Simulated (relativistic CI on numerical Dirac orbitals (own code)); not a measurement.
**Energy levels of Pa+**

These numbers are calculated, not measured: Dirac-Coulomb-Breit CI, orbitals from a KLI potential per configuration, QED by a radiative potential, valence Slater integrals scaled by 0.85, P86 correlation estimate, and configurations built on the next ion tied to the tabulated ionisation energy (semi-empirical) (own radial code, finite nucleus).

Configuration list (outside the closed core [Rn]): 5f2 7s2, 5f2 7s 6d, 5f 7s 6d2, 5f2 6d2, 5f2 6d 7p, 5f2 6d 7d, 5f2 6d 8s, 5f2 6d 6f, 5f2 6d 7f, 5f 7s2 6d, 7s2 6d2, 5f2 7s 7p, 5f3 7s, 5f 7s 6d 7p, 5f3 6d, 5f2 7p2, 5f4, 5f 7s2 7p, 5f2 7s 7d, 5f3 7p, 5f2 7s 7f, 5f3 7d, 5f 7s2 7d, 7s2 6d 7p. Levels of other configurations are missing.

```
No.       Configuration  Term  J  E (cm⁻¹)   %  Next component (%)       jj configuration (%)
  1  5f 7s<3F°> 6d2(3F)   5H°  3       0.0  78              17 3G°      5f5/2 7s 6d3/2^2 (70)
  2            5f2 7s2‡    3H  4      69.4  79                9 1G               5f5/2^2 (85)
  3  5f 7s<3F°> 6d2(3F)   5I°  4     280.6  75              12 3H°      5f5/2 7s 6d3/2^2 (78)
  4  5f 7s<3F°> 6d2(3F)   5H°  4    1309.1  68              18 3G°  5f5/2 7s 6d3/2 6d5/2 (47)
  5  5f 7s<3F°> 6d2(3F)   5I°  5    1903.3  71              10 3H°      5f5/2 7s 6d3/2^2 (49)
  6  5f 7s<3F°> 6d2(3F)   5H°  5    3158.7  61              19 3G°  5f5/2 7s 6d3/2 6d5/2 (73)
  7            5f2 7s2‡    3F  2    3603.2  77                8 1D               5f5/2^2 (71)
  8   5f2(3H) 7s<4H> 6d    5K  5    3915.9  75               17 3I      5f5/2^2 7s 6d3/2 (89)
  9            5f2 7s2‡    3H  5    4201.5  85        4 5f2 6d2 3H           5f5/2 5f7/2 (85)
 10  5f 7s<3F°> 6d2(3F)   5I°  6    4232.1  80               8 3I°  5f5/2 7s 6d3/2 6d5/2 (62)
 11  5f 7s<3F°> 6d2(3F)   5D°  0    4282.6  69              25 3P°      5f5/2 7s 6d3/2^2 (61)
 12   5f2(3H) 7s<4H> 6d    5K  6    4655.9  33               26 3K      5f5/2^2 7s 6d3/2 (75)
 13  5f 7s<3F°> 6d2(3F)   5D°  1    4942.2  66              21 3P°      5f5/2 7s 6d3/2^2 (55)
 14          5f 7s2 6d‡   3H°  4    5009.2  44    31 5f 7s 6d2 3H°           5f5/2 6d3/2 (48)
 15  5f 7s<1F°> 6d2(3F)   3G°  4    5270.9  34              24 3F°  5f5/2 7s 6d3/2 6d5/2 (44)
 16  5f 7s<3F°> 6d2(3F)   5F°  1    5494.0  73       12 5f3 7s 5F°      5f5/2 7s 6d3/2^2 (42)
 17  5f 7s<1F°> 6d2(3F)   3G°  3    5575.7  43              22 3F°  5f5/2 7s 6d3/2 6d5/2 (44)
 18  5f 7s<1F°> 6d2(3F)   3G°  5    5774.5  42              29 5H°  5f5/2 7s 6d3/2 6d5/2 (29)
 19  5f 7s<3F°> 6d2(3F)   5H°  6    5876.1  84               7 3H°  5f7/2 7s 6d3/2 6d5/2 (30)
 20   5f2(3H) 7s<4H> 6d    5I  4    5896.8  75       11 5f2 6d2 5I      5f5/2^2 7s 6d3/2 (64)
 21   5f2(3F) 7s<4F> 6d    5G  2    5989.5  76               16 3F      5f5/2^2 7s 6d3/2 (61)
 22  5f 7s<3F°> 6d2(3F)   5F°  2    6061.2  56              12 3F°  5f5/2 7s 6d3/2 6d5/2 (45)
 23  5f 7s<3F°> 6d2(3F)   5D°  2    6358.0  68               8 5F°  5f5/2 7s 6d3/2 6d5/2 (48)
 24            5f2 7s2‡    1G  4    6572.2  43               35 3F           5f5/2 5f7/2 (82)
 25            5f2 7s2‡    3F  3    6642.3  77      6 5f2 7s 6d 5G           5f5/2 5f7/2 (77)
 26  5f 7s<3F°> 6d2(3F)   5I°  7    6694.6  69              13 3I°      5f5/2 7s 6d5/2^2 (39)
 27   5f2(3F) 7s<4F> 6d    5G  3    6905.4  55               10 3F      5f5/2^2 7s 6d3/2 (50)
 28   5f2(3H) 7s<4H> 6d    5K  6    6938.0  34       33 5f2 6d2 5L       5f5/2^2 6d3/2^2 (45)
 29  5f 7s<3F°> 6d2(3F)   5D°  3    6943.9  29              26 5F°  5f5/2 7s 6d3/2 6d5/2 (51)
 30  5f 7s<3F°> 6d2(3F)   3G°  4    7106.0  24              17 5F°  5f5/2 7s 6d3/2 6d5/2 (40)
 31   5f2(3H) 7s<4H> 6d    5I  5    7180.0  61               12 3I      5f5/2^2 7s 6d3/2 (50)
 32          5f 7s2 6d‡   3F°  2    7186.7  31    24 5f 7s 6d2 3F°  5f5/2 7s 6d3/2 6d5/2 (37)
 33  5f 7s<3F°> 6d2(3P)   5G°  2    7328.4  67       11 5f3 7s 5G°      5f5/2 7s 6d3/2^2 (37)
 34  5f 7s<3F°> 6d2(3F)   5F°  3    7467.3  39              19 5D°      5f5/2 7s 6d3/2^2 (27)
 35  5f 7s<3F°> 6d2(1D)   3H°  5    7594.5  33    25 5f 7s2 6d 3H°      5f5/2 7s 6d5/2^2 (24)
 36   5f2(3F) 7s<4F> 6d    5H  3    7624.5  74               11 3G      5f5/2^2 7s 6d3/2 (62)
 37   5f2(3H) 7s<4H> 6d    5K  7    7918.3  66               17 3K  5f5/2 5f7/2 7s 6d3/2 (48)
 38            5f2 7s2‡    3H  6    7920.1  72      6 5f2 7s 6d 3H               5f7/2^2 (53)
 39   5f2(3H) 7s<4H> 6d    3H  4    8011.4  58               17 5G      5f5/2^2 7s 6d5/2 (39)
 40   5f2(3H) 7s<4H> 6d    3H  5    8020.9  54               13 5G      5f5/2^2 7s 6d5/2 (50)
 41  5f 7s<1F°> 6d2(3F)   3S°  1    8187.7  35              20 5P°  5f5/2 7s 6d3/2 6d5/2 (47)
 42  5f 7s<3F°> 6d2(3P)   5G°  3    8190.5  51              17 5D°  5f5/2 7s 6d3/2 6d5/2 (63)
 43  5f 7s<3F°> 6d2(3F)   5G°  2    8233.2  61    14 5f 7s2 6d 3F°      5f5/2 7s 6d3/2^2 (35)
 44           5f2 7s 6d    3H  6    8294.2  23               17 5K      5f5/2^2 7s 6d5/2 (34)
 45   5f2(3F) 7s<4F> 6d    5H  4    8361.7  36               32 5G      5f5/2^2 7s 6d3/2 (46)
```

Energies count from the lowest computed level; ° marks odd parity. Percentages are summed over parent terms; the parents shown are those of the largest component, closed shells are left out there, and <> holds an intermediate term. Filled j subshells are mostly left out of the jj labels. ‡ marks configurations that were not tied to measured data.

The mean weight of the leading LS term, summed over parents, in these 45 levels is 58 %, and that of the leading jj configuration (from the same eigenvectors) 53 %.

Configurations that consist of the next ion and one excited electron were tied to the tabulated ionisation energy; Rydberg ones are usually within 1,000 to 3,000 cm⁻¹ and the lowest ones within about 6,000 (9,000 in d shells), while levels on excited terms of the next ion carry the error of that term, and the other configurations can be misplaced by 10,000 cm⁻¹ or more. Rates follow the energies as ν³ (E1, M1) or ν⁵ (E2), so rates, branching and lifetimes can be off by large factors. The fine structure of a lone outer electron comes out too small, for d and f at times inverted, and misplaced configurations move strength between like terms. 9 of the 16 excited levels that our extract of the measured tables holds in this range could be paired (the sources list more); they are missed by 2947 cm⁻¹ on average and 4555 at most, and levels without a partner can miss by more. Some levels of the ground configuration have no partner and can miss by 10 % or more. The computed lowest level isn't the tabulated ground level, which NIST ASD gives as 5f2 7s2 3H4.

LS names give the leading component of a level, which can be under half, so a name can repeat, a term be missing and a line seem to break the LS rules.

Run time: the run behind this took 37 s of wall time on one thread (processor not recorded).
